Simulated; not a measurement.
Lv I, 116 electrons, occupied as [Rn] 5f14 6d10 7s2 7p3.75 7d0.25 (fractional occupations, a model configuration).

Calculated with a radial shooting solver on a logarithmic mesh with Libxc functionals: non-relativistic Kohn-Sham, BLYP, spin-unpolarised, spherical densities, point nucleus; relativity is left out, which matters for an element this heavy.

Energy parts (eV):
part                       energy
total                 -1210729.80
kinetic                1210575.03
electron-nucleus      -2866048.93
Hartree                 462031.23
exchange-correlation    -17287.13

Orbitals (lengths in bohr, moments of r in powers of bohr; r(90%) holds 90 % of the orbital's charge):
orbital,occ.,eigenvalue (eV),<r^4>,<1/r>,r(90%)
1s,2,-162576.3,1.286e-07,115.4,0.0231
2s,2,-29576.76,0.00001941,27.64,0.0826
2p,6,-28830.39,0.00001187,27.70,0.0731
3s,2,-8080.360,0.0005816,11.11,0.192
3p,6,-7696.137,0.0004932,11.09,0.185
3d,10,-6977.162,0.0003005,11.06,0.164
4s,2,-2340.313,0.009562,5.261,0.384
4p,6,-2148.834,0.009392,5.199,0.383
4d,10,-1788.222,0.008732,5.081,0.378
4f,14,-1278.983,0.006791,4.913,0.357
5s,2,-605.6236,0.1293,2.630,0.734
5p,6,-519.9548,0.1428,2.552,0.753
5d,10,-363.1951,0.1791,2.387,0.800
5f,14,-159.0753,0.3012,2.086,0.914
6s,2,-114.9703,2.182,1.237,1.49
6p,6,-84.5377,2.922,1.150,1.60
6d,10,-34.7287,6.771,0.9464,1.98
7s,2,-12.6885,81.47,0.4883,3.69
7p,3.75,-6.2812,193.5,0.4013,4.59
7d,0.25,-0.1992,201000,0.09492,26.6

The highest occupied level is 7d at -0.199 eV. The density falls to 0.001 e/bohr^3 at r = 5.02 bohr. Virial ratio -V/T = 2.00013.

The calculation behind this took 0.23 s of wall time on one thread (processor not recorded).
